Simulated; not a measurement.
The numbers below are computed, except where a source is named.
All-electron atom: the bohrium ion Bh2+ in [Rn] 5f12 6d6 7s1 (not the ground configuration).

Code: a radial shooting solver on a logarithmic mesh with Libxc functionals. Model: scalar-relativistic Kohn-Sham, PBE, spin-unpolarised, spherical densities, finite nucleus; Fermi nuclear charge, rms radius 5.97 fm (estimated from 0.836 A^(1/3) + 0.57 fm).

Energy parts (Ry):
total: -82951.9871
kinetic: 105799.7958
electron-nucleus: -217253.3329
Hartree: 29748.7014
exchange-correlation: -1247.1514

Orbitals (lengths in bohr, moments of r in powers of bohr; r(max) is where P^2 peaks):
orbital,occ.,eigenvalue (Ry),r(max)
1s,2,-12487.29,0.005940
2s,2,-2488.055,0.03748
2p,6,-1929.023,0.03389
3s,2,-659.7299,0.1077
3p,6,-509.4472,0.1147
3d,10,-408.9837,0.09468
4s,2,-184.9380,0.2386
4p,6,-136.1902,0.2632
4d,10,-97.90884,0.2657
4f,14,-61.02367,0.2250
5s,2,-47.23616,0.4788
5p,6,-31.21579,0.5425
5d,10,-17.55423,0.5986
6s,2,-9.19194,0.9646
6p,6,-5.02612,1.164
5f,12,-4.93563,0.6782
6d,6,-1.79091,1.537
7s,1,-1.76524,2.225

The highest occupied level is 7s at -24.017 eV. Summed over all electrons, <r^2> = 63.28 bohr^2, which gives a Langevin (diamagnetic) susceptibility term of -50.1 x 10^-6 cm^3/mol.

The run behind this took 0.14 s of wall time on one thread (processor not recorded).
